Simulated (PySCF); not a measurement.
Two species compared at the same levels of theory.

First species: C5H6O3Si2.
SMILES: `O(C1=C[Si@H](C#C)O[SiH2]1)C=O`

Second species: C4H10FPSi2.
SMILES: `F[C@@H]([SiH2]C)C#C[SiH2]P`

Levels: PBE0/pcSseg-1 for dipole moment, HOMO energy, LUMO energy and HOMO–LUMO gap; GFN2-xTB for rotational constant A and rotational constant C. Geometries: GFN2-xTB. Each species is one conformer at its optimised geometry, gas phase, non-relativistic unless stated; the electronic structure was computed with PySCF and density fitting.

The conformers computed, where there is a choice (atom-mapped SMILES and torsion angles):
- `[CH:1]#[C:2][Si@H:3]1[CH:4]=[C:5]([O:6][CH:7]=[O:8])[SiH2:9][O:10]1`: C4–C5–O6–C7 180°, C5–O6–C7–O8 0°
- `[CH3:1][SiH2:2][C@H:3]([F:4])[C:5]#[C:6][SiH2:7][PH2:8]`: C1–Si2–C3–F4 175°, H–P8–Si7–C6 -167°, H–P8–Si7–C6 -74°

| property | column X | column Y |
| --- | --- | --- |
| dipole moment | 2.89 D | 1.80 D |
| HOMO energy | -7.93 eV | -7.61 eV |
| LUMO energy | -1.32 eV | -0.74 eV |
| HOMO–LUMO gap | 6.61 eV | 6.87 eV |
| rotational constant A | 2.352 GHz | 1.761 GHz |
| rotational constant C | 0.542 GHz | 0.401 GHz |

Problem. Which column belongs to which species?

Solution. Column X is the first species and column Y the second. The first has 16 atoms and 88 electrons, the second 18 and 86.

Problem. How does each property change from the first species to the second?

Solution. dipole moment -1.09 D; HOMO energy +0.32 eV; LUMO energy +0.58 eV; HOMO–LUMO gap +0.26 eV; rotational constant A -0.591 GHz; rotational constant C -0.141 GHz.

On the first: A dipole of 2.89 D is allowed in C1, and pure rotational transitions are dipole-allowed. The dipole equals about 9.6 × 10⁻³⁰ C·m (1 D = 3.33564 × 10⁻³⁰ C·m).

On the second: The dipole equals about 6.0 × 10⁻³⁰ C·m (1 D = 3.33564 × 10⁻³⁰ C·m). A dipole of 1.80 D is allowed in C1, and pure rotational transitions are dipole-allowed.

Timing: of two timed runs behind this (PBE0/pcSseg-1 NMR shielding; inputs of 16 to 18 atoms), the shorter took 47 s of wall time and the longer 70 s, on one thread of Arm Neoverse N1 or Arm Neoverse V2. The hosts were shared, so the times are rough.
